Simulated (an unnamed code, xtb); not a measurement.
**Isomers of C5H6BN in order of energy**

10 gas-phase structures of C5H6BN, from a drawn sample of its isomers (lower ones may exist). Each was relaxed with GFN2-xTB; where two conformers were screened, the lower at r2SCAN-D4/def2-SVP is listed:

A. `B/C=C\C(=C)C#N`, a singlet
B. `BC(=C)/C=C\C#N`, a singlet
C. `B/C(C#N)=C/C=C`, a singlet
D. `BC(=C)/C=C/C#N`, a singlet
E. `B/C(C=C)=C\C#N`, a singlet
F. `BC(=C)C(=C)C#N`, a singlet
G. `B/C(C=C)=C/C#N`, a singlet
H. `B/C(C#N)=C\C=C`, a singlet
I. `B/C=C/C(=C)C#N`, a singlet
J. `B/C=C/C=C/C#N`, a singlet

Q: Which do you expect lowest at r2SCAN-D4/def2-SVP, and how would the others follow?

A: Calculated order at r2SCAN-D4/def2-SVP: C (0.000), J (0.064), H (0.111), I (0.197), D (0.263), G (0.297), A (0.313), B (0.365), E (0.392), F (0.408) eV. Less than 1 kcal/mol parts D and G; G and A; B and E; E and F, so the order within those pairs means little.

Energies above the lowest of each column, in eV; the last columns are at B3LYP-D3(BJ)/def2-SVP geometries and were run for some of them only (a dash: not run or not comparable):

```json
{"structure": "C", "GFN2-xTB": "0.000", "HF/STO-3G": "0.000", "r2SCAN-D4/def2-SVP": "0.000", "B3LYP-D3(BJ)/def2-SVP": "0.000", "CCSD(T)/def2-SVP + ΔMP2/def2-TZVPP": "0.000"}
{"structure": "J", "GFN2-xTB": "0.038", "HF/STO-3G": "0.072", "r2SCAN-D4/def2-SVP": "0.064", "B3LYP-D3(BJ)/def2-SVP": "0.074", "CCSD(T)/def2-SVP + ΔMP2/def2-TZVPP": "0.098"}
{"structure": "H", "GFN2-xTB": "0.062", "HF/STO-3G": "0.093", "r2SCAN-D4/def2-SVP": "0.111", "B3LYP-D3(BJ)/def2-SVP": "0.106", "CCSD(T)/def2-SVP + ΔMP2/def2-TZVPP": "0.105"}
{"structure": "I", "GFN2-xTB": "0.160", "HF/STO-3G": "0.130", "r2SCAN-D4/def2-SVP": "0.197", "B3LYP-D3(BJ)/def2-SVP": "0.179", "CCSD(T)/def2-SVP + ΔMP2/def2-TZVPP": "0.132"}
{"structure": "D", "GFN2-xTB": "0.202", "HF/STO-3G": "0.195", "r2SCAN-D4/def2-SVP": "0.263", "B3LYP-D3(BJ)/def2-SVP": "–", "CCSD(T)/def2-SVP + ΔMP2/def2-TZVPP": "–"}
{"structure": "G", "GFN2-xTB": "0.199", "HF/STO-3G": "0.289", "r2SCAN-D4/def2-SVP": "0.297", "B3LYP-D3(BJ)/def2-SVP": "–", "CCSD(T)/def2-SVP + ΔMP2/def2-TZVPP": "–"}
{"structure": "A", "GFN2-xTB": "0.172", "HF/STO-3G": "0.362", "r2SCAN-D4/def2-SVP": "0.313", "B3LYP-D3(BJ)/def2-SVP": "–", "CCSD(T)/def2-SVP + ΔMP2/def2-TZVPP": "–"}
{"structure": "B", "GFN2-xTB": "0.192", "HF/STO-3G": "0.395", "r2SCAN-D4/def2-SVP": "0.365", "B3LYP-D3(BJ)/def2-SVP": "–", "CCSD(T)/def2-SVP + ΔMP2/def2-TZVPP": "–"}
{"structure": "E", "GFN2-xTB": "0.197", "HF/STO-3G": "0.342", "r2SCAN-D4/def2-SVP": "0.392", "B3LYP-D3(BJ)/def2-SVP": "–", "CCSD(T)/def2-SVP + ΔMP2/def2-TZVPP": "–"}
{"structure": "F", "GFN2-xTB": "0.292", "HF/STO-3G": "0.291", "r2SCAN-D4/def2-SVP": "0.408", "B3LYP-D3(BJ)/def2-SVP": "–", "CCSD(T)/def2-SVP + ΔMP2/def2-TZVPP": "–"}
```

Every level run on C puts it lowest or level with the lowest. Some further structures that were screened fall inside this span and aren't listed. Flexible structures stand in one conformer each, not always the lowest. H keeps a small imaginary mode. Frequencies (GFN2-xTB) were run for C, H, I, J alone. ΔMP2 is the change of the MP2 energy from the smaller to the larger basis.

Over these structures GFN2-xTB departs from r2SCAN-D4/def2-SVP by 0.055 eV on average once a common shift is removed. The r2SCAN-D4/def2-SVP energy: about 1.2 s on a shared host (unnamed code, xtb 6.7.1).

Hardware used for the timed runs behind this: 2 threads of Intel Xeon 6975P-C (Granite Rapids). The machines were shared with other jobs. The unnamed code was a development build.
